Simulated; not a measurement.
Q: Charge is removed step by step from the 2p down level of Se3+, starting from [He] 2s2 2p(up 3, down 3) 3s2 3p6 3d10 4s2 4p1. All-electron calculation, scalar-relativistic Kohn-Sham, r2SCAN, spin-polarised, spherical densities, finite nucleus; open shells are filled with parallel spins first; meta-GGA in the generalised Kohn-Sham scheme; Fermi nuclear charge, rms radius 4.14 fm. Program: a radial shooting solver on a logarithmic mesh with Libxc functionals. At the starting occupation the eigenvalue is -1460.1 eV. Estimate the energy to remove one whole electron from this level, the eigenvalue at the end, and how far E(n) bends from a straight line.

A: Delta-SCF 1498.6 eV; final eigenvalue -1538.9 eV; the deviation from the straight line is -9.847 eV at 0.5 electron removed, the largest on the grid computed. Slater's transition state (half an electron removed) gives 1499.3 eV. Integrating minus the eigenvalue over the occupation (Janak's theorem) gives 1499.4 eV. In this scalar-relativistic scheme the density is built from large components alone, so the theorem holds only approximately. The mean slope of the eigenvalue, de/dn, is 78.8 eV per electron.

Time and hardware: 5 timed runs behind this took 0.21 to 0.23 s of wall time each (median 0.23 s), on one thread (processor not recorded).
